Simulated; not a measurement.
The rhenium ion Re11+, configuration [Kr] 4d10 4f14 5s2 6s2 (not the ground configuration). All-electron calculation, Dirac Kohn-Sham, B86b exchange with PBE correlation, spin-unpolarised, spherical densities, point nucleus. Program: a radial shooting solver on a logarithmic mesh with Libxc functionals.

Spin-orbit splittings of the eigenvalues, e(l+1/2) - e(l-1/2), with zeta = 2 splitting/(2l+1) and mean radii in bohr:

shell  occ.  splitting (eV)  zeta (eV)  <r> j=l-1/2  <r> j=l+1/2
2p        6            1441      960.4      0.06245      0.07052
3p        6           313.1      208.7       0.1869       0.2018
3d       10           68.00      27.20       0.1764       0.1810
4p        6           73.12      48.75       0.4444       0.4774
4d       10           13.58      5.434       0.4908       0.5017
4f       14           2.664     0.7611       0.5473       0.5537
5p        0           15.31      10.21        1.012        1.074
5d        0           2.507      1.003        1.221        1.240
5f        0          0.4505     0.1287        1.579        1.586

Cost: the run behind this needed 0.23 s on one thread of Arm Neoverse N1. The host was shared with other jobs.
